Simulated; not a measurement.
CuCp(PH3) (C₅H₈CuP). The state is a singlet with charge 0. Geometry r2SCAN-D4/def2-SVP.

```xyz
15

Cu   -0.1984   -0.4587    0.1256
C     0.4422    0.8775   -1.4900
C     1.5522    0.6247   -0.6264
C     1.2216    1.1177    0.6733
C    -0.0925    1.6756    0.6128
C    -0.5741    1.5271   -0.7242
H     0.3900    0.6392   -2.5531
H     2.4958    0.1598   -0.9147
H     1.8688    1.0956    1.5511
H    -0.6244    2.1537    1.4364
H    -1.5384    1.8715   -1.1001
P    -1.0205   -2.3316    0.6229
H    -1.3160   -2.6679    1.9767
H    -0.3287   -3.5406    0.3185
H    -2.2777   -2.7436    0.0911
```

The 6-31G sets use Cartesian d functions. LC-ωPBE has ω = 0.4 bohr⁻¹. B3LYP takes the VWN-RPA correlation.

**Question.** Estimate the orbital energies around the gap (eV) with HF/STO-3G, PBE-D4/def2-TZVPD, r2SCANh-D4/def2-TZVP, B3LYP-D4/6-31G, LC-ωPBE/def2-TZVP.

**Answer.** 
```tsv
orbital	HF/STO-3G	PBE-D4/def2-TZVPD	r2SCANh-D4/def2-TZVP	B3LYP-D4/6-31G	LC-ωPBE/def2-TZVP
HOMO−13	-14.10	-10.18	-11.12	-11.70	-14.69
HOMO−12	-14.10	-9.90	-10.72	-10.83	-14.48
HOMO−11	-13.08	-9.27	-10.12	-10.38	-13.57
HOMO−10	-13.08	-9.27	-10.12	-10.38	-13.57
HOMO−9	-13.02	-8.68	-9.46	-9.65	-13.01
HOMO−8	-13.02	-8.67	-9.45	-9.65	-12.82
HOMO−7	-11.98	-8.67	-9.45	-9.63	-12.82
HOMO−6	-9.34	-7.02	-7.77	-7.33	-11.38
HOMO−5	-9.34	-7.02	-7.76	-7.33	-11.38
HOMO−4	-7.39	-6.33	-7.20	-6.44	-11.00
HOMO−3	-7.39	-6.33	-7.20	-6.43	-11.00
HOMO−2	-6.34	-6.14	-6.87	-6.43	-10.43
HOMO−1	-6.34	-4.80	-5.24	-4.97	-8.16
HOMO	-0.60	-4.80	-5.24	-4.97	-8.16
LUMO	7.17	-0.96	-0.31	0.19	1.84
LUMO+1	7.17	-0.93	-0.31	0.22	2.19
LUMO+2	9.33	-0.93	0.06	0.22	2.19
LUMO+3	9.33	0.32	1.40	2.08	3.74
LUMO+4	13.39	0.49	1.40	2.09	4.08
LUMO+5	13.39	0.49	1.93	2.23	4.08
```

Time and hardware: 5 timed runs behind this (inputs of 15 atoms) took 0.8 to 9 s of wall time each (median 4.5 s), on 2 threads of AMD EPYC 7R13, plus one NVIDIA H100 GPU for 3 of the runs. For example: B3LYP-D4/6-31G single point, 2.9 s on 2 threads; LC-wPBE/def2-TZVP single point, 9 s on one NVIDIA H100 GPU, with 2 threads. This isn't a like-for-like benchmark. The hosts and some GPUs were shared, and the program was a development build.
